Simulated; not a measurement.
`[CH3][GeH2][GeH3]` + `N=CO` → `[CH3][GeH2]/[N]=C\O` + GeH₄  (cleavage of the Ge–Ge bond)

Program: an electronic-structure code. Geometries: PBE0-D4/def2-TZVP. ΔE: electronic, gas phase. CBS: MP2 limit from def2 TZ/QZ plus the TZ coupled-cluster correction, frozen cores. This one scheme is used for every species. DFT in def2-TZVPP. B3LYP here is the variant with VWN-RPA as its local correlation; programs differ in this. For Ge outer-core shells are correlated without core-valence functions, which leaves a few kJ/mol of doubt a bond. Scalar relativity is left out up to krypton. Each species was taken in one conformer, which may not be the lowest.

**Question.** Is it downhill or uphill in electronic energy at CCSD(T)/CBS, and by how much? (Best estimate.)

**Answer.** The calculation gave: Uphill: ΔE = +0.33 eV.

**Question.** What do these levels give: PBE-D4, B3LYP-D4, ωB97X-V, PBE, r2SCAN, B3LYP, MP2/def2-TZVPP, SCS-MP2/def2-TZVPP, CCSD/def2-TZVPP, CCSD(T)/def2-TZVPP, MP2/CBS(def2), CCSD/CBS(def2)? (An estimate is asked.)

**Answer.** The calculation gave: PBE-D4 0.39, B3LYP-D4 0.34, ωB97X-V 0.31, PBE 0.41, r2SCAN 0.34, B3LYP 0.36, MP2/def2-TZVPP 0.27, SCS-MP2/def2-TZVPP 0.25, CCSD/def2-TZVPP 0.32, CCSD(T)/def2-TZVPP 0.30, MP2/CBS(def2) 0.30, CCSD/CBS(def2) 0.35 eV.

Largest T1 diagnostic among the species: 0.014.

Wall-clock times of runs on species here (5 to 12 atoms): PBE-D4/def2-TZVPP single point (4 runs), 0.8 to 3.1 s each; CCSD(T)/def2-TZVPP single point (4 runs), 2.8 s to 6.6 min each. They ran on 2 to 4 threads of Arm Neoverse V1 or Arm Neoverse V2 (where recorded). Some hosts were shared, so the times are rough. The program was a development build.
